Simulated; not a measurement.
Exchange energies: the exact (Fock) value of the Kohn-Sham orbitals and density-functional approximations, in hartree. Species: F2+ [He] 2s2 2p3; Lr2+ [Rn] 5f14 7s1; At23+ [Kr] 4d10 4f14 5s2; Ba2+ [Xe]. Calculated with a radial shooting solver on a logarithmic mesh with Libxc functionals: non-relativistic Kohn-Sham, exchange-only LDA, spin-polarised, spherical densities, point nucleus. Every spin shell is full or empty, so the densities are truly spherical. Functionals are evaluated on that one density, not self-consistently.

functional       F2+      Lr2+     At23+      Ba2+
exact       -9.14064  -519.286  -359.978  -188.708
LDA          -8.2054   -501.89   -345.92   -179.93
B88          -9.1265   -519.73   -360.12   -188.74
PBE          -9.0646   -517.75   -358.65   -187.90
revPBE       -9.1365   -518.11   -359.04   -188.14
PW91         -9.0994   -519.65   -360.01   -188.69
PW86         -9.1869   -517.01   -358.53   -188.24
OPTX         -9.1348   -530.84   -366.94   -191.22
WC           -8.9288   -516.57   -357.54   -187.16
AM05         -8.3683   -502.70   -346.82   -180.49
SOGGA        -8.7320   -511.03   -353.32   -184.56
EV93         -9.3804   -516.50   -358.50   -187.98
APBE         -9.1860   -520.47   -360.78   -189.23
r2SCAN       -9.1323   -518.17   -359.13   -188.45
MS2          -9.1659   -515.90   -357.43   -187.54
MVS          -9.1140   -519.52   -360.04   -188.80

Cost: 4 timed runs behind this took 0.08 to 0.34 s of wall time each, on one thread (processor not recorded).
